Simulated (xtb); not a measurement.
xtb input (GFN-FF):

```bash
xtb mol.xyz --gfnff --opt tight --chrg 0 --uhf 0
```
mol.xyz:
```
16

C     -2.52831680     0.11578448    -0.31820837
C     -1.30829404    -0.68360827     0.11283828
C      0.00272991     0.07041121    -0.02572386
O      0.04674111     1.20556900    -0.44043968
C      1.25530769    -0.68304098     0.38645007
C      2.53747260     0.12036634     0.23193359
H     -2.62577409     1.02640289     0.27257370
H     -2.44824723     0.41558141    -1.36296400
H     -3.43748333    -0.47445038    -0.19650314
H     -1.39588158    -1.00575547     1.15646321
H     -1.21969244    -1.61109044    -0.46374638
H      1.11796635    -1.01267743     1.42230743
H      1.29460508    -1.60641661    -0.20213854
H      3.40086801    -0.46994954     0.54152794
H      2.50417452     1.02692192     0.83596329
H      2.68213966     0.42740496    -0.80370437
```

Output:

```
           -------------------------------------------------
          |                Calculation Setup                |
           -------------------------------------------------

          ==================== Thresholds ====================
          CN  :   150.00000
          rep :   500.00000
          disp:  2500.00000
          HB1 :   250.00000
          HB2 :   450.00000

          Pauling EN used:
          Z : 1  EN :  2.20
          Z : 6  EN :  2.55
          Z : 8  EN :  3.44
          electric field strengths (au): 0.000

           -------------------------------------------------
          |           Force Field Initialization            |
           -------------------------------------------------

          distances ...
          ----------------------------------------
          generating topology and atomic info file ...
          pair mat ...
          computing topology distances matrix with Floyd-Warshall algo ...
          making topology EEQ charges ...
          #fragments for EEQ constrain: 1
          ----------------------------------------
          generating topology and atomic info file ...
          pair mat ...
          computing topology distances matrix with Floyd-Warshall algo ...
          making topology EEQ charges ...
          #fragments for EEQ constrain: 1
          rings ...
          # BATM   102
          # H in HB   0
          doing iterative Hueckel for 1 subsystem(s) ...

  atom   neighbors  erfCN metchar sp-hybrid imet pi  qest     coordinates
    1  C       4    3.49   0.00         3    0    0  -0.056   -4.777826    0.218801   -0.601327
    2  C       4    3.49   0.00         3    0    0  -0.034   -2.472317   -1.291832    0.213233
    3  C       3    2.79   0.00         2    0    1   0.112    0.005159    0.133058   -0.048611
    4  O       1    0.98   0.00         2    0    1  -0.404    0.088328    2.278195   -0.832310
    5  C       4    3.49   0.00         3    0    0  -0.034    2.372188   -1.290760    0.730285
    6  C       4    3.49   0.00         3    0    0  -0.056    4.795128    0.227459    0.438291
    7  H       1    0.97   0.00         0    0    0   0.046   -4.961994    1.939620    0.515090
    8  H       1    0.97   0.00         0    0    0   0.046   -4.626517    0.785335   -2.575629
    9  H       1    0.97   0.00         0    0    0   0.046   -6.495902   -0.896581   -0.371337
   10  H       1    0.97   0.00         0    0    0   0.049   -2.637834   -1.900602    2.185399
   11  H       1    0.97   0.00         0    0    0   0.049   -2.304885   -3.044520   -0.876354
   12  H       1    0.97   0.00         0    0    0   0.049    2.112650   -1.913683    2.687772
   13  H       1    0.97   0.00         0    0    0   0.049    2.446449   -3.035687   -0.381986
   14  H       1    0.97   0.00         0    0    0   0.046    6.426709   -0.888076    1.023339
   15  H       1    0.97   0.00         0    0    0   0.046    4.732204    1.940601    1.579742
   16  H       1    0.97   0.00         0    0    0   0.046    5.068509    0.807678   -1.518781

          #atoms :   16
          #bonds :   15
          #angl  :   27
[...]

 Bond Distances (Angstroems)
 ---------------------------
C1-C2=1.5160         C1-H7=1.0911         C1-H8=1.0911         C1-H9=1.0920         C2-C1=1.5160         C2-C3=1.5025
C2-H10=1.0964        C2-H11=1.0964        C3-C2=1.5025         C3-O4=1.2021         C3-C5=1.5025         O4-C3=1.2021
C5-C3=1.5025         C5-C6=1.5160         C5-H12=1.0964        C5-H13=1.0964        C6-C5=1.5160         C6-H14=1.0920
C6-H15=1.0911        C6-H16=1.0911        H7-C1=1.0911         H8-C1=1.0911         H9-C1=1.0920         H10-C2=1.0964
H11-C2=1.0964        H12-C5=1.0964        H13-C5=1.0964        H14-C6=1.0920        H15-C6=1.0911        H16-C6=1.0911
 C  H  Rav=1.0934 sigma=0.0025  Rmin=1.0911  Rmax=1.0964    10
 C  C  Rav=1.5092 sigma=0.0068  Rmin=1.5025  Rmax=1.5160     4
 O  C  Rav=1.2021 sigma=0.0000  Rmin=1.2021  Rmax=1.2021     1

 selected bond angles (degree)
 --------------------
H7-C1-C2=110.68                H8-C1-C2=110.68                H8-C1-H7=106.72                H9-C1-C2=112.47
H9-C1-H7=108.04                H9-C1-H8=108.04                C3-C2-C1=112.05                H10-C2-C1=110.40
H10-C2-C3=108.95               H11-C2-C1=110.41               H11-C2-C3=108.96               H11-C2-H10=105.86
O4-C3-C2=121.24                C5-C3-C2=117.52                C5-C3-O4=121.24                C6-C5-C3=112.05
H12-C5-C3=108.95               H12-C5-C6=110.41               H13-C5-C3=108.95               H13-C5-C6=110.41
H13-C5-H12=105.87              H14-C6-C5=112.47               H15-C6-C5=110.68               H15-C6-H14=108.04
H16-C6-C5=110.68               H16-C6-H14=108.04              H16-C6-H15=106.72

 selected dihedral angles (degree)
 ---------------------------------
C3-C2-C1-H7=300.95            C3-C2-C1-H8= 59.06            C3-C2-C1-H9=180.01            H10-C2-C1-H7= 62.60
H10-C2-C1-H8=180.70           H10-C2-C1-H9=301.65           H11-C2-C1-H7=179.31           H11-C2-C1-H8=297.41
H11-C2-C1-H9= 58.36           O4-C3-C2-C1=  0.24            O4-C3-C2-H10=237.77           O4-C3-C2-H11=122.72
C5-C3-C2-C1=180.24            C5-C3-C2-H10= 57.78           C5-C3-C2-H11=302.72           C6-C5-C3-C2=180.25
C6-C5-C3-O4=  0.25            H12-C5-C3-C2=302.73           H12-C5-C3-O4=122.73           H13-C5-C3-C2= 57.78
H13-C5-C3-O4=237.79           H14-C6-C5-C3=180.01           H14-C6-C5-H12= 58.37          H14-C6-C5-H13=301.65
H15-C6-C5-C3= 59.06           H15-C6-C5-H12=297.42          H15-C6-C5-H13=180.70          H16-C6-C5-C3=300.96
H16-C6-C5-H12=179.31          H16-C6-C5-H13= 62.59
           -------------------------------------------------
          |                Final Singlepoint                |
           -------------------------------------------------
         :::::::::::::::::::::::::::::::::::::::::::::::::::::
         ::                     SUMMARY                     ::
         :::::::::::::::::::::::::::::::::::::::::::::::::::::
         :: total energy              -2.447834821701 Eh    ::
         :: gradient norm              0.000134214519 Eh/a0 ::
         ::.................................................::
         :: bond energy               -2.512895822959 Eh    ::
         :: angle energy               0.001258280941 Eh    ::
         :: torsion energy             0.002939608352 Eh    ::
         :: repulsion energy           0.148985905273 Eh    ::
         :: electrostat energy        -0.076964144051 Eh    ::
         :: dispersion energy         -0.007494206851 Eh    ::
         :: HB energy                  0.000000000000 Eh    ::
         :: XB energy                  0.000000000000 Eh    ::
         :: bonded atm energy         -0.003664442407 Eh    ::
         :: external energy            0.000000000000 Eh    ::
         :: add. restraining           0.000000000000 Eh    ::
         :: total charge              -0.000000000000 e     ::
         :::::::::::::::::::::::::::::::::::::::::::::::::::::
Note: The following floating-point exceptions are signalling: IEEE_UNDERFLOW_FLAG IEEE_DENORMAL
normal termination of xtb

           -------------------------------------------------
          |                Property Printout                |
           -------------------------------------------------

molecular dipole:
                 x           y           z       tot (Debye)
 q only:       -0.038      -0.988       0.361       2.676
           -------------------------------------------------
          |                Geometry Summary                 |
           -------------------------------------------------

      molecular mass/u    :       86.1324919
   center of mass at/Å    :        0.0006354       0.0161642      -0.0059401
  moments of inertia/u·Å² :        0.5544518E+02   0.2516860E+03   0.2947793E+03
rotational constants/cm⁻¹ :        0.3040414E+00   0.6697882E-01   0.5718731E-01

 * 13 selected distances

     #   Z          #   Z                                           value/Å
     1   6 C        2   6 C                                       1.5160025
     3   6 C        4   8 O                                       1.2020778
     5   6 C        6   6 C                                       1.5160084 (max)
     1   6 C        7   1 H                                       1.0910577
     1   6 C        8   1 H                                       1.0910545 (min)
     1   6 C        9   1 H                                       1.0919522
     2   6 C       10   1 H                                       1.0964204
     2   6 C       11   1 H                                       1.0964225
     5   6 C       12   1 H                                       1.0964227
     5   6 C       13   1 H                                       1.0964210
     6   6 C       14   1 H                                       1.0919550
     6   6 C       15   1 H                                       1.0910550
     6   6 C       16   1 H                                       1.0910580

 * 3 distinct bonds (by element types)

   Z      Z             #   av. dist./Å        max./Å        min./Å
   1 H    6 C          10     1.0933819     1.0964227     1.0910545
   6 C    6 C           2     1.5160054     1.5160084     1.5160025
   6 C    8 O           1     1.2020778     1.2020778     1.2020778

optimized geometry written to: xtbopt.xyz

           -------------------------------------------------
          | TOTAL ENERGY               -2.447834821701 Eh   |
          | GRADIENT NORM               0.000134214519 Eh/α |
           -------------------------------------------------
########################################################################
[WARNING] Runtime exception occurred
-1- gfnff_setup: Could not read topology file.
########################################################################

------------------------------------------------------------------------
------------------------------------------------------------------------
 total:
 SCF:
 ANC optimizer:
```
